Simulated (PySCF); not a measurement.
Eu(III) with different ligands

Computed with PySCF 2.14.0, r2SCAN, def2-SVP on the ligands, density fitting, scalar-relativistic core potentials, no spin-orbit coupling, vacuum. The metal has lcecp-1-SVP with ECP52. Each complex is relaxed within the symmetry of a template of the same shape. Distances are means of the shortest metal–ligand contacts, charges and spins Mulliken's; removal energies are rigid, with the ligand's formal charge and no counterpoise, so too large; for an anion taken off a cation in vacuum most of it is the attraction of opposite charges, and multiply charged cations can part far more cheaply with an electron moved from ligand to metal. lcecp potentials hold a fixed number of 4f electrons in the core, out of states, spins and gaps. Ligands: MeCOO acetate, NC cyanide bound by N.

```json
{"complex": "Eu(OCH3)3", "point group": "C3h", "M–first ligand (Å)": "2.102", "charge on M (e)": "1.21", "dipole (D)": "0.00", "removal of one first-named ligand (eV)": "9.77", "unstable modes (below −25 cm⁻¹)": "not given"}
{"complex": "Eu(NC)3", "point group": "D3h", "M–first ligand (Å)": "2.245", "charge on M (e)": "1.40", "dipole (D)": "0.00", "removal of one first-named ligand (eV)": "8.81", "unstable modes (below −25 cm⁻¹)": "not given"}
```

What does the calculation give for Eu(MeCOO)3?

point group: C3, M–first ligand (Å): 2.358, charge on M (e): 1.21, dipole (D): 0.27, removal of one first-named ligand (eV): 9.24, unstable modes (below −25 cm⁻¹): not given.
```xyz
22

Eu    0.0000    0.0000   -0.0011
O     2.0893   -0.1922    1.0751
O     2.0909    0.1619   -1.0991
C     2.7302   -0.0139   -0.0128
C     4.2287    0.0076    0.0033
H     4.6347   -0.0118   -1.0149
H     4.5580    0.9268    0.5131
H     4.6049   -0.8387    0.5954
O    -0.8782    1.9055    1.0751
O    -1.1857    1.7298   -1.0991
C    -1.3531    2.3714   -0.0128
C    -2.1209    3.6584    0.0033
H    -2.3071    4.0197   -1.0149
H    -3.0817    3.4840    0.5131
H    -1.5761    4.4074    0.5954
O    -1.2111   -1.7133    1.0751
O    -0.9052   -1.8917   -1.0991
C    -1.3771   -2.3575   -0.0128
C    -2.1078   -3.6660    0.0033
H    -2.3276   -4.0078   -1.0149
H    -1.4764   -4.4108    0.5131
H    -3.0288   -3.5686    0.5954
```

Moved off a saddle point of the template and relaxed again: Eu(MeCOO)3. One start shape was tried for each, so a minimum needn't be the lowest isomer.

Cost: 9 timed runs behind this (inputs of 7 to 22 atoms) took 2.6 s to 3.1 min of wall time each (median 34 s), on 2 to 4 threads of Arm Neoverse V2. The hosts were shared, so the times are rough.
